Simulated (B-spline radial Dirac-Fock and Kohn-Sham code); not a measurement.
# Photoelectron lines of Bh⁴⁺ at 5770 eV

System: Bh⁴⁺, configuration 1s2 2s2 2p6 3s2 3p6 3d10 4s2 4p6 4d10 4f14 5s2 5p6 5d10 5f14 6s2 6p6 6d3 (predicted ground configuration).

The computed values come from a radial atomic solver: independent-particle photoionisation in a Dirac-Hartree-Slater potential with a Latter tail, all multipoles, thresholds from Dirac-Fock ΔSCF. The asymmetry parameter β is from the dipole term alone. Kinetic energies are from the vacuum level. Open shells are spread statistically over j, without multiplet splitting.

```tsv
subshell	electrons	binding (eV)	kinetic (eV)	σ (kb)	β
3d5/2	6	5487.3	282.7	?	?
4s	2	2588.2	3181.8	4.72	1.34
4p1/2	2	2358.2	3411.8	5.65	1.53
4p3/2	4	1796.2	3973.8	17.7	1.45
4d3/2	4	1440.4	4329.6	20.1	1.29
4d5/2	6	1345.3	4424.7	26.7	1.38
4f5/2	6	876.2	4893.8	11.3	1.08
4f7/2	8	849.5	4920.5	13.6	1.04
5s	2	682.2	5087.8	1.60	1.43
5p1/2	2	581.8	5188.2	1.85	1.67
5p3/2	4	430.0	5340.0	4.98	1.56
5d3/2	4	282.4	5487.6	4.61	1.40
5d5/2	6	260.0	5510.0	6.02	1.43
5f5/2	6	87.98	5682.0	1.81	1.09
5f7/2	8	83.98	5686.0	2.15	1.04
6s	2	151.7	5618.3	0.375	1.46
6p1/2	2	116.1	5653.9	0.388	1.69
6p3/2	4	86.34	5683.7	0.896	1.58
6d3/2	1.2	48.01	5722.0	0.165	1.40
6d5/2	1.8	46.06	5723.9	0.211	1.44
```

Task: What are σ and β for 3d5/2?

Result: σ = 145 kb, the largest of all subshells and 54 % of the total, and β = 0.53.
